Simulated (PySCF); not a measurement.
C₂H₅BO₂. Atoms are numbered in the order given.

```xyz
10

B     -0.0144    -0.5080     0.0000
C     -0.6597     0.9199     0.0000
C      0.0681     2.0462     0.0000
H     -1.7547     1.0209     0.0000
H     -0.3864     3.0431     0.0000
H      1.1625     2.0049     0.0000
O      1.3433    -0.6242     0.0000
H      1.6233    -1.5489     0.0000
O     -0.7576    -1.6601     0.0000
H     -1.7084    -1.5022     0.0000
```
Charge 0, spin multiplicity 1.

The structure is a stationary point at B3LYP-D3(BJ)/def2-SVP. The values are those of a single conformer.

The numbers are results of PBE/def2-TZVP run with PySCF, not measurements.

ESP charges are fitted to the potential on shells at 1.4 to 2.0 van der Waals radii. Atomic charges (e):

```
atom  Löwdin  meta-Löwdin  ESP fit    IAO  Mulliken
----  ------  -----------  -------  -----  --------
B1     -0.94         0.38     0.56   0.46      0.29
C2     -0.14        -0.24    -0.27  -0.30     -0.25
C3     -0.15        -0.20    -0.32      ?     -0.21
H4      0.15         0.11     0.12   0.14      0.08
H5      0.12         0.12     0.16      ?      0.12
H6      0.13         0.13     0.18      ?      0.13
O7      0.21        -0.50    -0.64      ?     -0.40
H8      0.21         0.35     0.44   0.37      0.31
O9      0.20        -0.51    -0.65      ?     -0.39
H10     0.21         0.35     0.41   0.37      0.31
```

Problem. Fill in the missing entries. (An estimate is asked for; the answer gives what the named calculation found.)

Solution. 
- C3, IAO: -0.25
- H5, IAO: 0.15
- H6, IAO: 0.16
- O7, IAO: -0.53
- O9, IAO: -0.54

Computed Mayer and Wiberg (Löwdin basis) orders of the bonds:
```
bond    Mayer  Wiberg
------  -----  ------
B1–C2    1.03    1.19
C2–C3    1.92    2.12
C2–H4    0.93    0.81
C3–H5    0.94    0.89
C3–H6    0.94    0.88
B1–O7    1.35    1.98
O7–H8    0.87    0.94
B1–O9    1.32    1.97
O9–H10   0.88    0.95
```
